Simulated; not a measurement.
The vanadium ion V+, configuration [Ar] 3d4.

Calculated with a radial shooting solver on a logarithmic mesh with Libxc functionals: scalar-relativistic Kohn-Sham, PBE, spin-unpolarised, spherical densities, finite nucleus; Fermi nuclear charge, rms radius 3.6002 fm.

Energy parts (eV):
part                      energy
total                 -25816.491
kinetic                26055.470
electron-nucleus      -61379.576
Hartree                10736.155
exchange-correlation   -1228.539

Orbitals (lengths in bohr, moments of r in powers of bohr; r(max) is where P^2 peaks):
orbital,occ.,eigenvalue (eV),r(max),<r^2>
1s,2,-5367.770,0.04349,0.005936
2s,2,-604.9125,0.2555,0.1123
2p,6,-505.5106,0.2080,0.09252
3s,2,-73.1837,0.8218,1.055
3p,6,-47.1825,0.8493,1.253
3d,4,-8.9877,0.9203,3.282

The highest occupied level is 3d at -8.988 eV. The electron density at the nucleus is 9941 e/bohr^3 (large components only).

Run time: the run behind this took 0.07 s of wall time on one thread of Arm Neoverse V2. The host was shared with other jobs.
